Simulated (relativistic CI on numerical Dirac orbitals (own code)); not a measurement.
**Electric-dipole lines of Rn LX**

Computed by Dirac-Coulomb-Breit CI, separate exchange-only KLI orbitals for each configuration, model QED, unscaled Slater integrals (own radial code, finite nucleus).

CI space (outside the closed core [Ne]): 3s2 3p6 3d9, 3s2 3p5 3d10, 3s 3p6 3d10, 3s2 3p6 3d8 4s, 3s2 3p6 3d8 4p, 3s2 3p4 3d10 4s, 3s2 3p6 3d8 4d, 3s2 3p4 3d10 4p, 3s2 3p5 3d9 4s, 3s2 3p6 3d8 4f, 3s2 3p4 3d10 4d, 3s2 3p5 3d9 4p, 3s 3p5 3d10 4s, 3s2 3p6 3d7 4s2, 3s 3p5 3d10 4p, 3s2 3p5 3d9 4d. Levels of other configurations are missing.

| λ vac (nm) | Lower | Upper | A (s⁻¹) | E lower (eV) | E upper (eV) |
| --- | --- | --- | --- | --- | --- |
| 0.38866 | 3s2 3p6 3d9 2D_5/2 [1] | 3s2 3p6 3d8 4f 2F°_7/2 [174] | 1.30e+14 | 0.00 | 3190.07 |
| 0.38999 | 3s2 3p6 3d9 2D_5/2 [1] | 3s2 3p6 3d8 4f 2D°_5/2 [173] | 3.15e+14 | 0.00 | 3179.18 |
| 0.38999 | 3s2 3p6 3d9 2D_5/2 [1] | 3s2 3p6 3d8 4f 2F°_7/2 [172] | 2.88e+14 | 0.00 | 3179.16 |
| 0.39095 | 3s2 3p6 3d9 2D_5/2 [1] | 3s2 3p6 3d8 4f 2F°_5/2 [168] | 5.59e+13 | 0.00 | 3171.35 |
| 0.39191 | 3s2 3p6 3d9 2D_5/2 [1] | 3s2 3p6 3d8 4f 2P°_3/2 [166] | 2.00e+14 | 0.00 | 3163.56 |
| 0.41767 | 3s2 3p6 3d9 2D_3/2 [2] | 3s2 3p5 3d9 4s 2F°_5/2 [141] | 4.70e+13 | 137.72 | 3106.17 |
| 0.42147 | 3s2 3p6 3d9 2D_5/2 [1] | 3s2 3p5 3d9 4s 2F°_7/2 [73] | 4.37e+13 | 0.00 | 2941.69 |
| 1.0985 | 3s2 3p6 3d9 2D_3/2 [2] | 3s2 3p5 3d10 2P°_1/2 [4] | 1.85e+13 | 137.72 | 1266.41 |
| 1.2840 | 3s2 3p5 3d10 2P°_3/2 [3] | 3s 3p6 3d10 2S_1/2 [5] | 1.66e+13 | 608.70 | 1574.28 |
| 2.0012 | 3s2 3p6 3d8 4p 4D°_7/2 [11] | 3s2 3p5 3d9 4p 4P_5/2 [130] | 4.02e+12 | 2476.81 | 3096.36 |
| 2.0029 | 3s2 3p6 3d8 4s 2F_7/2 [7] | 3s2 3p5 3d9 4s 2D°_5/2 [86] | 4.34e+12 | 2354.91 | 2973.95 |
| 2.0050 | 3s2 3p6 3d8 4s 4F_9/2 [6] | 3s2 3p5 3d9 4s 4D°_7/2 [85] | 4.03e+12 | 2351.08 | 2969.47 |
| 2.0071 | 3s2 3p6 3d8 4p 2G°_9/2 [12] | 3s2 3p5 3d9 4p 2F_7/2 [129] | 3.43e+12 | 2478.63 | 3096.36 |
| 2.0369 | 3s2 3p6 3d9 2D_5/2 [1] | 3s2 3p5 3d10 2P°_3/2 [3] | 2.84e+12 | 0.00 | 608.70 |
| 2.9640 | 3s2 3p6 3d8 4p 2F°_5/2 [16] | 3s2 3p6 3d8 4d 2G_7/2 [68] | 2.16e+12 | 2489.43 | 2907.73 |
| 2.9665 | 3s2 3p6 3d8 4p 2G°_9/2 [12] | 3s2 3p6 3d8 4d 4G_9/2 [65] | 1.32e+12 | 2478.63 | 2896.58 |
| 2.9807 | 3s2 3p6 3d8 4p 4D°_7/2 [11] | 3s2 3p6 3d8 4d 4D_7/2 [63] | 1.50e+12 | 2476.81 | 2892.77 |
| 2.9810 | 3s2 3p6 3d8 4p 4G°_7/2 [24] | 3s2 3p6 3d8 4d 4H_9/2 [97] | 2.23e+12 | 2613.67 | 3029.58 |
| 2.9867 | 3s2 3p6 3d8 4p 2G°_9/2 [12] | 3s2 3p6 3d8 4d 2H_11/2 [64] | 2.26e+12 | 2478.63 | 2893.75 |
| 2.9996 | 3s2 3p6 3d8 4p 2H°_9/2 [29] | 3s2 3p6 3d8 4d 2I_11/2 [104] | 2.24e+12 | 2630.78 | 3044.11 |
| 3.0088 | 3s2 3p6 3d8 4p 4D°_7/2 [11] | 3s2 3p6 3d8 4d 4P_5/2 [62] | 1.81e+12 | 2476.81 | 2888.88 |
| 3.4168 | 3s2 3p6 3d8 4s 4F_9/2 [6] | 3s2 3p6 3d8 4p 4F°_9/2 [36] | 9.41e+11 | 2351.08 | 2713.95 |
| 3.4202 | 3s2 3p6 3d8 4s 2D_5/2 [8] | 3s2 3p6 3d8 4p 2F°_7/2 [40] | 1.40e+12 | 2363.26 | 2725.77 |
| 3.4472 | 3s2 3p6 3d8 4s 2F_7/2 [7] | 3s2 3p6 3d8 4p 2D°_5/2 [38] | 1.43e+12 | 2354.91 | 2714.57 |
| 3.4484 | 3s2 3p6 3d8 4s 4P_5/2 [17] | 3s2 3p6 3d8 4p 4D°_7/2 [52] | 1.41e+12 | 2499.92 | 2859.45 |
| 3.4486 | 3s2 3p6 3d8 4s 2F_7/2 [7] | 3s2 3p6 3d8 4p 2F°_7/2 [37] | 1.01e+12 | 2354.91 | 2714.43 |
| 3.4524 | 3s2 3p6 3d8 4s 4F_7/2 [13] | 3s2 3p6 3d8 4p 4G°_9/2 [47] | 1.57e+12 | 2488.00 | 2847.13 |
| 3.4532 | 3s2 3p6 3d8 4s 2F_7/2 [7] | 3s2 3p6 3d8 4p 4F°_9/2 [36] | 6.37e+11 | 2354.91 | 2713.95 |
| 3.4542 | 3s2 3p6 3d8 4s 4F_9/2 [6] | 3s2 3p6 3d8 4p 4G°_11/2 [35] | 1.58e+12 | 2351.08 | 2710.02 |
| 3.4720 | 3s2 3p6 3d8 4s 2G_9/2 [19] | 3s2 3p6 3d8 4p 2H°_11/2 [55] | 1.56e+12 | 2505.69 | 2862.79 |

Terms are leading LS components. Brackets give the number of a level in order of energy, since labels repeat. The list gives strong lines, with weight on those to low levels, without lines whose two gauges differ by over a factor of 2.5, among the lowest 200 of 499 levels, so that lines to higher ones, which can be the strongest, are missing. Levels whose partners in the same complex of configurations lie outside the list can be far off, and so can their lines. Rates are taken at the computed energies, electric ones in the length gauge.

At this charge energies of transitions that change n are usually good to better than 1 %, and those within a shell (Δn = 0) to a few per cent.

Problem. From the table, what is the radiative lifetime of 3s2 3p6 3d8 4p 4F°_9/2?

Solution. The listed rates from this level add up to about 1.58e+12 s⁻¹, 100 % of its decay; with all channels τ = 6.33e-13 s.

LS names give the leading component of a level, which can be under half, so a name can repeat, a term be missing and a line seem to break the LS rules.

Run time: the calculation behind this took 0.74 s (wall time) on one thread (processor not recorded).
